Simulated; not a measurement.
Isolated molecules relaxed with PBE0-D4/def2-TZVP; ΔE leaves out vibrations. CBS: MP2 limit from def2 TZ/QZ plus the TZ coupled-cluster correction, frozen cores. Functionals use def2-TZVPP. For Ga, V outer-core shells are correlated without core-valence functions, which leaves a few kJ/mol of doubt a bond. Scalar relativity is left out up to krypton. One conformer a species, not always the lowest.

`C[O][Ga]([CH3])[NH2]` + `[O]=[V]([OH])([OH])[F]` → `C[O][V](=[O])([OH])[F]` + `[CH3][Ga]([NH2])[OH]`  (substitution at a C–O bond)

Q: Is it downhill or uphill in electronic energy at CCSD(T)/CBS, and by how much? (Best estimate.)

A: the program gave: Downhill: ΔE = -0.24 eV.

Q: What do these levels give: B97M-V, CAM-B3LYP-D4, revPBE, LC-ωPBE, HF/def2-QZVPP, MP2/CBS(def2)? (Estimate.)

A: the program gave: B97M-V -0.21, CAM-B3LYP-D4 -0.20, revPBE -0.23, LC-ωPBE -0.19, HF/def2-QZVPP -0.17, MP2/CBS(def2) -0.30 eV.

Largest T1 diagnostic among the species: 0.032, so the coupled-cluster value is less sure than usual.

At CCSD(T), def2-SVP lies −0.03 eV from the extrapolated value and def2-TZVPP +0.01 eV. From BLYP to BHLYP (50 % exact exchange), in def2-TZVPP and without D4, ΔE moves by +0.04 eV.

Wall-clock times of runs on species here: PBE0-D4/def2-TZVP vibrational analysis (4 runs), 84 s to 3.2 min each. They ran on 2 to 4 threads of AMD EPYC 7R13 or Intel Xeon Platinum 8581C (where recorded), plus one NVIDIA H100 GPU for 2 of the runs. Some shared hosts and GPUs; development build.
